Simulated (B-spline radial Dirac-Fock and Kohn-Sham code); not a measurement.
# Ac¹⁸⁺: L2-M45M45 lines in intermediate coupling

System: the Ac¹⁸⁺ ion, configuration [Xe] 4f14 5d3.

The computed values come from an atomic code on a B-spline grid: Dirac-Fock ΔSCF + Breit + QED. The two-hole levels come from diagonalising the Coulomb interaction among the jj configurations; intensities are independent-particle Coulomb rates. Kinetic energies are from the vacuum level. No correlation. Open outer shells are spectators and are not coupled to the holes.

```
kinetic energy (eV)  J  leading jj holes (weight)  leading LS term (weight)  intensity (%)
            11823.9  0                M4M4 (1.00)                ³P0 (0.54)            1.9
            11853.3  2                M4M4 (1.00)                ³F2 (0.63)           17.4
            11993.1  4                M4M5 (1.00)                ¹G4 (0.84)           67.7
            11994.2  1                M4M5 (1.00)                ³P1 (1.00)            1.0
            11999.8  2                M4M5 (1.00)                ³P2 (0.51)            1.3
            12011.7  3                M4M5 (1.00)                ³F3 (1.00)            8.4
            12124.9  0                M5M5 (1.00)                ¹S0 (0.54)            0.2
            12149.6  2                M5M5 (1.00)                ¹D2 (0.49)            1.6
            12160.1  4                M5M5 (1.00)                ³F4 (0.84)            0.5
```

The strongest line, by its leading LS label ¹G4, lies at 11993.1 eV. The mean weight of the leading component is 1.00 in jj and 0.71 in LS coupling, so jj labels describe these levels better.
